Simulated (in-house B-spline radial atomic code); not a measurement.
The outermost shell (largest non-relativistic mean radius) with and without relativity; Dirac values are averaged over j. Computed with a B-spline radial code for spherical atoms: non-relativistic Hartree-Fock and Dirac-Hartree-Fock, averages of the configuration (point nuclei without relativity, finite nuclei with it).

```json
{"ion": "Md", "configuration": "[Rn] 5f13 7s2", "outermost shell": "7s", "radius non-relativistic (bohr)": "4.8978", "radius Dirac (bohr)": "4.0807", "radius change (%)": "-16.684", "level non-relativistic (eV)": "-4.607", "level Dirac (eV)": "-5.6223", "spin-orbit splitting (eV)": "-"}
{"ion": "No", "configuration": "[Rn] 5f14 7s2", "outermost shell": "7s", "radius non-relativistic (bohr)": "4.8642", "radius Dirac (bohr)": "4.0298", "radius change (%)": "-17.153", "level non-relativistic (eV)": "-4.639", "level Dirac (eV)": "-5.6962", "spin-orbit splitting (eV)": "-"}
{"ion": "Lr", "configuration": "[Rn] 5f14 7s2 7p1", "outermost shell": "?", "radius non-relativistic (bohr)": "?", "radius Dirac (bohr)": "?", "radius change (%)": "?", "level non-relativistic (eV)": "?", "level Dirac (eV)": "?", "spin-orbit splitting (eV)": "?"}
{"ion": "Rf", "configuration": "[Rn] 5f14 6d2 7s2", "outermost shell": "7s", "radius non-relativistic (bohr)": "4.4116", "radius Dirac (bohr)": "3.4545", "radius change (%)": "-21.693", "level non-relativistic (eV)": "-5.253", "level Dirac (eV)": "-7.4442", "spin-orbit splitting (eV)": "-"}
{"ion": "Db", "configuration": "[Rn] 5f14 6d3 7s2", "outermost shell": "7s", "radius non-relativistic (bohr)": "4.2608", "radius Dirac (bohr)": "3.2784", "radius change (%)": "-23.057", "level non-relativistic (eV)": "-5.473", "level Dirac (eV)": "-8.0771", "spin-orbit splitting (eV)": "-"}
{"ion": "Sg", "configuration": "[Rn] 5f14 6d4 7s2", "outermost shell": "7s", "radius non-relativistic (bohr)": "4.1352", "radius Dirac (bohr)": "3.129", "radius change (%)": "-24.332", "level non-relativistic (eV)": "-5.664", "level Dirac (eV)": "-8.6771", "spin-orbit splitting (eV)": "-"}
{"ion": "Bh", "configuration": "[Rn] 5f14 6d5 7s2", "outermost shell": "?", "radius non-relativistic (bohr)": "?", "radius Dirac (bohr)": "?", "radius change (%)": "?", "level non-relativistic (eV)": "?", "level Dirac (eV)": "?", "spin-orbit splitting (eV)": "?"}
{"ion": "Hs", "configuration": "[Rn] 5f14 6d6 7s2", "outermost shell": "7s", "radius non-relativistic (bohr)": "3.9331", "radius Dirac (bohr)": "2.8806", "radius change (%)": "-26.759", "level non-relativistic (eV)": "-5.985", "level Dirac (eV)": "-9.8456", "spin-orbit splitting (eV)": "-"}
{"ion": "Mt", "configuration": "[Rn] 5f14 6d7 7s2", "outermost shell": "7s", "radius non-relativistic (bohr)": "3.8493", "radius Dirac (bohr)": "2.7739", "radius change (%)": "-27.937", "level non-relativistic (eV)": "-6.124", "level Dirac (eV)": "-10.431", "spin-orbit splitting (eV)": "-"}
{"ion": "Ds", "configuration": "[Rn] 5f14 6d9 7s1", "outermost shell": "7s", "radius non-relativistic (bohr)": "4.117", "radius Dirac (bohr)": "2.7152", "radius change (%)": "-34.05", "level non-relativistic (eV)": "-5.393", "level Dirac (eV)": "-10.841", "spin-orbit splitting (eV)": "-"}
{"ion": "Rg", "configuration": "[Rn] 5f14 6d10 7s1", "outermost shell": "?", "radius non-relativistic (bohr)": "?", "radius Dirac (bohr)": "?", "radius change (%)": "?", "level non-relativistic (eV)": "?", "level Dirac (eV)": "?", "spin-orbit splitting (eV)": "?"}
{"ion": "Cn", "configuration": "[Rn] 5f14 6d10 7s2", "outermost shell": "7s", "radius non-relativistic (bohr)": "3.6437", "radius Dirac (bohr)": "2.4988", "radius change (%)": "-31.421", "level non-relativistic (eV)": "-6.481", "level Dirac (eV)": "-12.276", "spin-orbit splitting (eV)": "-"}
```

(1) Fill in the row of Lr.

(2) Fill in the row of Bh.

(3) Fill in the row of Rg.

Results:

(1) outermost shell: 7p; radius non-relativistic (bohr): 5.2528; radius Dirac (bohr): 5.2835; radius change (%): 0.58434; level non-relativistic (eV): -4.155; level Dirac (eV): -3.8426; spin-orbit splitting (eV): 0.96421.

(2) outermost shell: 7s; radius non-relativistic (bohr): 4.0274; radius Dirac (bohr): 2.998; radius change (%): -25.559; level non-relativistic (eV): -5.833; level Dirac (eV): -9.2628.

(3) outermost shell: 7s; radius non-relativistic (bohr): 4.0523; radius Dirac (bohr): 2.6217; radius change (%): -35.303; level non-relativistic (eV): -5.470; level Dirac (eV): -11.432.

Timing: 24 timed runs behind this took 0.11 to 3.3 s of wall time each (median 1.1 s), on one thread (processor not recorded).
